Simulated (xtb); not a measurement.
xtb input (GFN1-xTB):

```bash
xtb mol.xyz --gfn 1 --sp --chrg -1 --uhf 1
```
mol.xyz:
```
4

O      1.28596004    -0.09783651    -0.16363016
S     -0.17656246     0.01343296     0.02246644
F     -0.28649143     1.89015734    -0.05178868
F     -0.54269534    -1.82707238     0.15729737
```

Output:

```
-----------------------------------------------------------
     |                   =====================                   |
     |                           x T B                           |
     |                   =====================                   |
     |                         S. Grimme                         |
     |          Mulliken Center for Theoretical Chemistry        |
     |                    University of Bonn                     |
      -----------------------------------------------------------

   xtb is free software: you can redistribute it and/or modify it under
   the terms of the GNU Lesser General Public License as published by
   the Free Software Foundation, either version 3 of the License, or
   (at your option) any later version.

   xtb is distributed in the hope that it will be useful,
   but WITHOUT ANY WARRANTY; without even the implied warranty of
   MERCHANTABILITY or FITNESS FOR A PARTICULAR PURPOSE.  See the
   GNU Lesser General Public License for more details.

   Cite this work as:
   * C. Bannwarth, E. Caldeweyher, S. Ehlert, A. Hansen, P. Pracht,
     J. Seibert, S. Spicher, S. Grimme, WIREs Comput. Mol. Sci., 2020, 11,
     e01493. DOI: 10.1002/wcms.1493

   for GFN2-xTB:
   * C. Bannwarth, S. Ehlert and S. Grimme., J. Chem. Theory Comput., 2019,
     15, 1652-1671. DOI: 10.1021/acs.jctc.8b01176
   for GFN1-xTB:
   * S. Grimme, C. Bannwarth, P. Shushkov, J. Chem. Theory Comput., 2017,
     13, 1989-2009. DOI: 10.1021/acs.jctc.7b00118
   for GFN0-xTB:
   * P. Pracht, E. Caldeweyher, S. Ehlert, S. Grimme, ChemRxiv, 2019, preprint.
     DOI: 10.26434/chemrxiv.8326202.v1
   for GFN-FF:
   * S. Spicher and S. Grimme, Angew. Chem. Int. Ed., 2020, 59, 15665-15673.
     DOI: 10.1002/anie.202004239

   for ALPB and GBSA implicit solvation:
   * S. Ehlert, M. Stahn, S. Spicher, S. Grimme, J. Chem. Theory Comput.,
     2021, 17, 4250-4261. DOI: 10.1021/acs.jctc.1c00471

   for ddCOSMO and CPCM-X implicit solvation:
   * M. Stahn, S. Ehlert, S. Grimme, J. Phys. Chem. A,
     2023, XX, XXXX-XXXX. DOI: 10.1021/acs.jpca.3c04382

   for DFT-D4:
   * E. Caldeweyher, C. Bannwarth and S. Grimme, J. Chem. Phys., 2017,
     147, 034112. DOI: 10.1063/1.4993215
   * E. Caldeweyher, S. Ehlert, A. Hansen, H. Neugebauer, S. Spicher,
     C. Bannwarth and S. Grimme, J. Chem. Phys., 2019, 150, 154122.
     DOI: 10.1063/1.5090222
   * E. Caldeweyher, J.-M. Mewes, S. Ehlert and S. Grimme, Phys. Chem. Chem. Phys.
     2020, 22, 8499-8512. DOI: 10.1039/D0CP00502A

   for sTDA-xTB:
   * S. Grimme and C. Bannwarth, J. Chem. Phys., 2016, 145, 054103.
     DOI: 10.1063/1.4959605

   in the mass-spec context:
   * V. Asgeirsson, C. Bauer and S. Grimme, Chem. Sci., 2017, 8, 4879.
     DOI: 10.1039/c7sc00601b
   * J. Koopman and S. Grimme, ACS Omega 2019, 4, 12, 15120-15133.
     DOI: 10.1021/acsomega.9b02011

   for metadynamics refer to:
   * S. Grimme, J. Chem. Theory Comput., 2019, 155, 2847-2862
     DOI: 10.1021/acs.jctc.9b00143

   for SPH calculations refer to:
   * S. Spicher and S. Grimme, J. Chem. Theory Comput., 2021, 17, 1701-1714
     DOI: 10.1021/acs.jctc.0c01306

   for ONIOM refer to:
   * C. Plett, A. Katbashev, S. Ehlert, S. Grimme, M. Bursch,
     Phys. Chem. Chem. Phys., 2023, 25, 17860-17868. DOI: 10.1039/D3CP02178E

   for DIPRO refer to:
   * J. Kohn, N. Gildemeister, S. Grimme, D. Fazzi, A. Hansen,
     J. Chem. Phys., 2023, just accepted.

   for PTB refer to:
   * S. Grimme, M. Mueller, A. Hansen, J. Chem. Phys., 2023, 158, 124111.
     DOI: 10.1063/5.0137838

   with help from (in alphabetical order)
   P. Atkinson, C. Bannwarth, F. Bohle, G. Brandenburg, E. Caldeweyher
   M. Checinski, S. Dohm, S. Ehlert, S. Ehrlich, I. Gerasimov, C. Hölzer
   A. Katbashev, J. Kohn, J. Koopman, C. Lavigne, S. Lehtola, F. März, M. Müller,
   F. Musil, H. Neugebauer, J. Pisarek, C. Plett, P. Pracht, F. Pultar,
   J. Seibert, P. Shushkov, S. Spicher, M. Stahn, M. Steiner, T. Strunk,
   J. Stückrath, T. Rose, and J. Unsleber

   ID    Z sym.   atoms
    1    8 O      1
    2   16 S      2
    3    9 F      3, 4

           -------------------------------------------------
          |                Calculation Setup                |
           -------------------------------------------------

           -------------------------------------------------
          |                 G F N 1 - x T B                 |
           -------------------------------------------------

        Reference                      10.1021/acs.jctc.7b00118
      * Hamiltonian:
        H0-scaling (s, p, d)           1.850000    2.250000    2.000000
        zeta-weighting                 0.000000
      * Dispersion:
        s8                             2.400000
        a1                             0.630000
        a2                             5.000000
        s9                             0.000000
      * Repulsion:
        kExp                           1.500000
        rExp                           1.000000
      * Coulomb:
        alpha                          2.000000
        third order                    atomic
        anisotropic                    false
      * Halogen bond correction:
        rad-scale                      1.300000
        damping                        0.440000

          ...................................................
          :                      SETUP                      :
          :.................................................:
          :  # basis functions                  22          :
          :  # atomic orbitals                  21          :
          :  # shells                            9          :
          :  # electrons                        27          :
          :  # halogen bonds                     0          :
          :  max. iterations                   250          :
          :  Hamiltonian                  GFN1-xTB          :
          :  restarted?                      false          :
          :  GBSA solvation                  false          :
          :  PC potential                    false          :
          :  electronic temp.          300.0000000     K    :
          :  accuracy                    1.0000000          :
          :  -> integral cutoff          0.2500000E+02      :
          :  -> integral neglect         0.1000000E-07      :
          :  -> SCF convergence          0.1000000E-05 Eh   :
          :  -> wf. convergence          0.2000000E-04 e    :
          :  Broyden damping             0.4000000          :
          :  net charge                         -1          :
          :  unpaired electrons                  1          :
          ...................................................

 iter      E             dE          RMSdq      gap      omega  full diag
   1    -18.8319110 -0.188319E+02  0.689E+00    4.43       0.0  T
   2    -18.8417243 -0.981322E-02  0.280E+00    4.47       1.0  T
   3    -18.8308401  0.108842E-01  0.407E+00    4.69       1.0  T
   4    -18.8921865 -0.613465E-01  0.417E-01    4.73       1.0  T
   5    -18.8928361 -0.649546E-03  0.389E-02    4.73       1.3  T
   6    -18.8928320  0.405948E-05  0.342E-02    4.73       1.5  T
   7    -18.8928418 -0.979791E-05  0.190E-03    4.73      26.4  T
   8    -18.8928418 -0.242355E-07  0.131E-04    4.73     382.6  T
   9    -18.8928418 -0.999840E-10  0.173E-05    4.73    2891.1  T

   *** convergence criteria satisfied after 9 iterations ***

         #    Occupation            Energy/Eh            Energy/eV
      -------------------------------------------------------------
         1        2.0000           -0.7480613             -20.3558
       ...           ...                  ...                  ...
         8        2.0000           -0.2996699              -8.1544
         9        2.0000           -0.2801292              -7.6227
        10        2.0000           -0.2770735              -7.5396
        11        2.0000           -0.2756105              -7.4997
        12        2.0000           -0.2715851              -7.3902
        13        2.0000           -0.2555905              -6.9550
        14        1.0000           -0.1821030              -4.9553 (HOMO)
        15                         -0.0081512              -0.2218 (LUMO)
        16                         -0.0047205              -0.1285
        17                          0.1218680               3.3162
        18                          0.1849606               5.0330
        19                          0.2048953               5.5755
       ...                                ...                  ...
        21                          0.9230391              25.1172
      -------------------------------------------------------------
                  HL-Gap            0.1739518 Eh            4.7335 eV
             Fermi-level           -0.1569869 Eh           -4.2718 eV

 SCC (total)                   0 d,  0 h,  0 min,  0.002 sec
 SCC setup                      ...        0 min,  0.000 sec (  2.410%)
 Dispersion                     ...        0 min,  0.000 sec (  1.034%)
 classical contributions        ...        0 min,  0.000 sec (  0.467%)
 integral evaluation            ...        0 min,  0.001 sec ( 25.887%)
 iterations                     ...        0 min,  0.001 sec ( 34.657%)
 molecular gradient             ...        0 min,  0.001 sec ( 32.352%)
 printout                       ...        0 min,  0.000 sec (  2.991%)

         :::::::::::::::::::::::::::::::::::::::::::::::::::::
         ::                     SUMMARY                     ::
         :::::::::::::::::::::::::::::::::::::::::::::::::::::
         :: total energy             -18.873072088606 Eh    ::
         :: gradient norm              0.031999825823 Eh/a0 ::
         :: HOMO-LUMO gap              4.733468262425 eV    ::
         ::.................................................::
         :: SCC energy               -18.892841838611 Eh    ::
         :: -> electrostatic           0.213920293910 Eh    ::
         :: repulsion energy           0.020470314701 Eh    ::
         :: dispersion energy         -0.000700564696 Eh    ::
         :: halogen bond corr.         0.000000000000 Eh    ::
         :: add. restraining           0.000000000000 Eh    ::
         :: total charge              -1.000000000000 e     ::
         :::::::::::::::::::::::::::::::::::::::::::::::::::::

           -------------------------------------------------
          |                Property Printout                |
           -------------------------------------------------

    * Orbital Energies and Occupations

         #    Occupation            Energy/Eh            Energy/eV
      -------------------------------------------------------------
         1        2.0000           -0.7480613             -20.3558
         2        2.0000           -0.5662401             -15.4082
         3        2.0000           -0.5564214             -15.1410
         4        2.0000           -0.5304889             -14.4353
         5        2.0000           -0.3782515             -10.2927
         6        2.0000           -0.3750120             -10.2046
         7        2.0000           -0.3647323              -9.9249
         8        2.0000           -0.2996699              -8.1544
         9        2.0000           -0.2801292              -7.6227
        10        2.0000           -0.2770735              -7.5396
        11        2.0000           -0.2756105              -7.4997
        12        2.0000           -0.2715851              -7.3902
        13        2.0000           -0.2555905              -6.9550
        14        1.0000           -0.1821030              -4.9553 (HOMO)
        15                         -0.0081512              -0.2218 (LUMO)
        16                         -0.0047205              -0.1285
        17                          0.1218680               3.3162
Note: The following floating-point exceptions are signalling: IEEE_DENORMAL
normal termination of xtb
        18                          0.1849606               5.0330
        19                          0.2048953               5.5755
        20                          0.2111106               5.7446
        21                          0.9230391              25.1172
      -------------------------------------------------------------
                  HL-Gap            0.1739518 Eh            4.7335 eV
             Fermi-level           -0.1569869 Eh           -4.2718 eV

  Mulliken/CM5 charges         n(s)   n(p)   n(d)
     1O    -0.44227 -0.48268   1.750  4.693  0.000
     2S     0.37502  0.42108   1.922  3.221  0.482
     3F    -0.46638 -0.46920   1.930  5.536  0.000
     4F    -0.46638 -0.46920   1.930  5.536  0.000

Wiberg/Mayer (AO) data.
largest (>0.10) Wiberg bond orders for each atom

 ---------------------------------------------------------------------------
     #   Z sym  total        # sym  WBO       # sym  WBO       # sym  WBO
 ---------------------------------------------------------------------------
     1   8 O    2.032 --     2 S    1.868
     2  16 S    3.292 --     1 O    1.868     4 F    0.712     3 F    0.712
     3   9 F    0.876 --     2 S    0.712
     4   9 F    0.876 --     2 S    0.712
 ---------------------------------------------------------------------------

Topologies differ in total number of bonds
Writing topology from bond orders to xtbtopo.mol

 dipole moment from electron density (au)
     X       Y       Z
  -0.6365   0.0484   0.0810  total (Debye):    1.636

           -------------------------------------------------
          | TOTAL ENERGY              -18.873072088606 Eh   |
          | GRADIENT NORM               0.031999825823 Eh/α |
          | HOMO-LUMO GAP               4.733468262425 eV   |
           -------------------------------------------------

------------------------------------------------------------------------
------------------------------------------------------------------------
 total:
 SCF:
```
